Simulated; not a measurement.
Values are calculated unless marked as measured or tabulated.
Species: Po+. Configuration: [Xe] 4f14 5d10 6s0.5 6p4.5 (fractional occupations, a model configuration). Code: a radial shooting solver on a logarithmic mesh with Libxc functionals. Model: scalar-relativistic Kohn-Sham, PBE, spin-polarised, spherical densities, point nucleus; open shells are filled with parallel spins first (spin-orbit coupling, left out, can overturn this in heavy ions).

Normalised radial functions P(r) = r R(r), r in bohr:

r,5p down,6s up,6p up
0.001491,0.0064,0.0527,0.0021
0.00202,0.0104,0.0634,0.0035
0.002738,0.0170,0.0746,0.0057
0.003681,0.0273,0.0848,0.0091
0.004989,0.0440,0.0925,0.0146
0.006761,0.0696,0.0938,0.0231
0.009163,0.1076,0.0842,0.0357
0.01242,0.1605,0.0582,0.0532
0.01683,0.2269,0.0123,0.0752
0.02281,0.2955,-0.0505,0.0979
0.03091,0.3380,-0.1140,0.1119
0.0419,0.3057,-0.1442,0.1010
0.05678,0.1470,-0.1002,0.0481
0.07634,-0.1290,0.0249,-0.0434
0.1035,-0.4113,0.1701,-0.1365
0.1402,-0.4367,0.1855,-0.1429
0.19,-0.0337,-0.0146,-0.0067
0.2575,0.5376,-0.2591,0.1807
0.349,0.6360,-0.2102,0.1989
0.473,-0.0373,0.1721,-0.0438
0.6411,-0.9268,0.4366,-0.3160
0.8689,-1.2392,0.1748,-0.2820
1.178,-0.8744,-0.4219,0.1011
1.596,-0.3653,-0.8112,0.5370
2.146,-0.0922,-0.7554,0.7246
2.908,-0.0118,-0.4323,0.6032
3.941,-0.0007,-0.1490,0.3267
5.341,0.0000,-0.0287,0.1129
7.239,0.0000,-0.0026,0.0220

5p down: eigenvalue -117.22 eV, 3 radial nodes at r = 0.0672, 0.193, 0.467 bohr, <r> = 0.919 bohr, 90 % of the charge inside 1.32 bohr. 6s up: eigenvalue -27.075 eV, 5 radial nodes at r = 0.0180, 0.0727, 0.187, 0.419, 0.955 bohr, <r> = 1.99 bohr, 90 % of the charge inside 2.87 bohr. 6p up: eigenvalue -14.647 eV, 4 radial nodes at r = 0.0671, 0.192, 0.453, 1.10 bohr, <r> = 2.54 bohr, 90 % of the charge inside 3.71 bohr.

The run behind this needed 0.43 s (wall time) on one thread (processor not recorded).
